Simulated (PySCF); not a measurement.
# Quadrupole couplings in SMILES Ic1ncc[nH]1, C3H3IN2

Atoms are numbered as in `[I:1][c:2]1[n:3][cH:4][cH:5][nH:6]1`. Hydrogens are named by the atom that carries them.

Level of theory for the field gradients with picture change: PBE/pcJ-1 (dyall-v2z on I), 2c X2C, spin–orbit coupling included (SNSO), no solvent, finite nuclei, PBE0-D3(BJ)/def2-SVP geometry (PySCF 2.14.0).

Quadrupole moments (barn): 127I -0.696, 14N 0.02044.

(1) Give Vzz, the asymmetry η and eQq/h.

(2) Where would the pure NQR of 127I at I1 lie?

(3) What do the heavy atoms' gradients become without picture change?

Results:

(1) 
```json
{"nucleus": "127I", "atoms": "I1", "Vzz (au)": "12.571", "η": "0.03", "eQq/h (MHz)": "-2055.8"}
{"nucleus": "14N", "atoms": "N3", "Vzz (au)": "-0.884", "η": "0.09", "eQq/h (MHz)": "-4.25"}
{"nucleus": "14N", "atoms": "N6", "Vzz (au)": "-0.650", "η": "0.10", "eQq/h (MHz)": "-3.12"}
```

(2) I = 5/2 and η near 0: ν(±1/2 ↔ ±3/2) = 3/20 |eQq/h| = 308 MHz and ν(±3/2 ↔ ±5/2) = 617 MHz, for the free molecule; solids mostly lie some per cent lower.

(3) 
| atoms | with picture change | without |
| --- | --- | --- |
| I1 | 12.571 | 13.637 |

Vzz in au. Without picture change the untransformed operator acts on decoupled orbitals, whose amplitude near the nucleus is too large.

Run time: the PBE/pcJ-1 I:dyall-v2z NMR shielding run behind this (9 atoms in its input) took 65 s (wall time) on one thread of Arm Neoverse V2, with a peak memory of 1.3 GiB. The host was shared with other jobs.
